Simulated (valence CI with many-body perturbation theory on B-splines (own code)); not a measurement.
**Hyperfine factors and g values of Rf⁷³⁺**

Computed by valence CI with perturbative core correlation (CI+MBPT): three valence electrons over a frozen Dirac-Fock core [Ar] 3d10, a basis of 11 s, 11 p, 10 d, 8 f, 5 g, 2 h functions for each j, with the one-electron correlation potential Σ1, the two-electron term Σ2, the three-electron term Σ3, Breit, model QED; selected CI, second order for the rest, scaled by the run's own slope (own B-spline code, finite nucleus).

The last digits are not significant, and no measured levels were compared; by estimate large intervals hold to a few tenths of a per cent, small ones and those within an open d or f shell to about a per cent.

A/g_I is the dipole constant over the nuclear g factor μ/I (μ in nuclear magnetons, uniformly magnetised nucleus), B/Q the quadrupole constant per barn. Both hold the static response of the core; the bare values leave it out. Large factors of s and p1/2 electrons are usually good to 5 to 10 %; those of open d and f shells near neutrality can be off by tens of per cent, and small factors of p3/2, d and f electrons come from cancelling terms and can be off by a factor of two or in sign, in half-filled shells by more. B is blank for J = 1/2, where it vanishes, and for nearly pure S terms. Energies count from the lowest level.

Levels are named by their leading jj configuration (3d3/2^4 stands for four electrons in 3d with j = 3/2), which in mixed levels can hold well under half, so a name can repeat and another be missing. Letters in brackets count levels of one name in rising energy.

```tsv
Level	E (eV)	g	A/g_I (MHz)	A/g_I bare	B/Q (MHz/b)	B/Q bare
(4s^2 4p1/2) J=1/2	0.0	0.648	4840000	4720000		
(4s 4p1/2^2) J=1/2	186.2	2.038	1.23e+07	1.20e+07		
(4s^2 4p3/2) J=3/2	625.2	1.322	231000	223000	528000	516000
(4s 4p1/2 4p3/2) J=3/2 [a]	787.6	1.617	2370000	2310000	433000	423000
(4s 4p1/2 4p3/2) J=5/2	802.1	1.326	3560000	3470000	470000	459000
(4s 4p1/2 4p3/2) J=3/2 [b]	820.3	1.012	358000	347000	247000	241000
(4s 4p1/2 4p3/2) J=1/2	823.3	1.299	-5300000	-5180000		
(4s^2 4d3/2) J=3/2	901.2	0.798	86300	87700	102000	101000
(4p1/2^2 4p3/2) J=3/2	1005.5	1.307	281000	271000	497000	485000
(4s^2 4d5/2) J=5/2	1018.0	1.191	66100	66400	96400	94800
(4s 4p1/2 4d3/2) J=3/2 [a]	1049.4	0.513	-956000	-930000	97000	95800
(4s 4p1/2 4d3/2) J=5/2	1063.5	1.011	3480000	3400000	70000	69800
(4s 4p1/2 4d3/2) J=1/2	1084.6	0.422	-5510000	-5370000		
(4s 4p1/2 4d3/2) J=3/2 [b]	1089.0	1.237	3310000	3230000	65900	65000
(4s 4p1/2 4d5/2) J=5/2 [a]	1182.2	1.354	1080000	1060000	92600	90900
(4s 4p1/2 4d5/2) J=7/2	1193.7	1.229	2460000	2400000	48900	48300
(4s 4p1/2 4d5/2) J=5/2 [b]	1203.1	1.032	7600	10600	95700	93900
(4s 4p1/2 4d5/2) J=3/2	1205.5	1.118	-3280000	-3190000	49100	48300
(4p1/2^2 4d3/2) J=3/2	1262.1	0.782	118000	116000	99000	98200
(4s^2 4f5/2) J=5/2	1295.4	0.847	19100	22000	32200	29100
(4s^2 4f7/2) J=7/2	1334.1	1.134	38300	39200	34000	28800
(4p1/2^2 4d5/2) J=5/2	1392.8	1.186	-1370	3230	80300	78800
(4s 4p3/2^2) J=5/2	1420.0	1.442	2650000	2580000	60300	59000
(4s 4p3/2^2) J=1/2	1447.7	1.958	1.24e+07	1.20e+07		
(4s 4p3/2^2) J=3/2	1451.7	1.174	-2220000	-2170000	-52000	-51000
(4s 4p1/2 4f5/2) J=5/2 [a]	1457.8	0.697	-706000	-686000	30200	27100
(4s 4p1/2 4f5/2) J=7/2	1469.8	0.990	2430000	2370000	-7200	-9410
(4s 4p1/2 4f5/2) J=5/2 [b]	1477.6	1.064	1680000	1640000	54400	51500
(4s 4p1/2 4f5/2) J=3/2	1478.7	0.664	-3340000	-3260000	4570	3170
(4s 4p1/2 4f7/2) J=7/2 [a]	1499.2	1.220	538000	528000	25500	20500
(4s 4p1/2 4f7/2) J=9/2	1511.4	1.178	1920000	1870000	-19400	-23400
(4s 4p1/2 4f7/2) J=7/2 [b]	1515.4	1.051	69500	70600	61400	56200
(4s 4p1/2 4f7/2) J=5/2	1517.9	1.065	-2320000	-2260000	3970	540
(4p1/2 4p3/2^2) J=3/2	1623.2	1.447	-637000	-625000	15200	14800
(4p1/2 4p3/2^2) J=5/2	1624.8	1.178	1210000	1180000	11700	11500
(4p1/2 4p3/2^2) J=1/2	1638.5	0.654	4880000	4760000		
(4p1/2^2 4f5/2) J=5/2	1668.3	0.848	51400	51300	13600	10800
(4s 4p3/2 4d3/2) J=3/2 [a]	1688.5	1.270	1250000	1220000	276	-530
(4s 4p3/2 4d3/2) J=1/2 [a]	1688.9	2.204	5710000	5560000		
(4s 4p3/2 4d3/2) J=5/2 [a]	1689.8	1.219	1640000	1600000	220000	215000
```

Timing: the calculation behind this needed 97 s (wall time) on one thread of Arm Neoverse V2. The host was shared with other jobs.
